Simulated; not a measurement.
Sn, 50 electrons, occupied as [Kr] 4d10 5s2 5p1 4f1 (not the ground configuration). All-electron calculation, scalar-relativistic Kohn-Sham, MS2 meta-GGA, spin-polarised, spherical densities, finite nucleus; open shells are filled with parallel spins first (spin-orbit coupling, left out, can overturn this in heavy ions); meta-GGA in the generalised Kohn-Sham scheme; Fermi nuclear charge, rms radius 4.6519 fm. Program: a radial shooting solver on a logarithmic mesh with Libxc functionals.

Normalised radial functions P(r) = r R(r), r in bohr:

r	4p down	5s down	5p down
0.001688	0.0025	0.0279	0.0007
0.002817	0.0061	0.0422	0.0016
0.004738	0.0151	0.0616	0.0041
0.007905	0.0366	0.0824	0.0099
0.0133	0.0858	0.0946	0.0232
0.02219	0.1825	0.0746	0.0494
0.03732	0.3338	-0.0061	0.0902
0.06277	0.4407	-0.1251	0.1187
0.1047	0.2303	-0.1283	0.0607
0.1762	-0.4124	0.1123	-0.1134
0.294	-0.5910	0.2013	-0.1511
0.4945	0.5184	-0.2341	0.1603
0.8251	1.2189	-0.2274	0.2348
1.388	0.5456	0.5177	-0.2884
2.334	0.0622	0.7118	-0.6548
3.895	0.0012	0.2732	-0.4246
6.552	0.0000	0.0246	-0.0886
10.93	0.0000	0.0003	-0.0045
18.39	0.0000	0.0000	0.0000
30.69	0.0000	0.0000	0.0000
51.61	0.0000	0.0000	0.0000

4p down: eigenvalue -97.576 eV, 2 radial nodes at r = 0.129, 0.406 bohr, <r> = 0.886 bohr, 90 % of the charge inside 1.30 bohr. 5s down: eigenvalue -15.476 eV, 4 radial nodes at r = 0.0363, 0.144, 0.389, 0.985 bohr, <r> = 2.31 bohr, 90 % of the charge inside 3.40 bohr. 5p down (empty): eigenvalue -7.924 eV, 3 radial nodes at r = 0.128, 0.394, 1.09 bohr, <r> = 2.90 bohr, 90 % of the charge inside 4.32 bohr.

Run time: the run behind this took 0.23 s on one thread (processor not recorded).
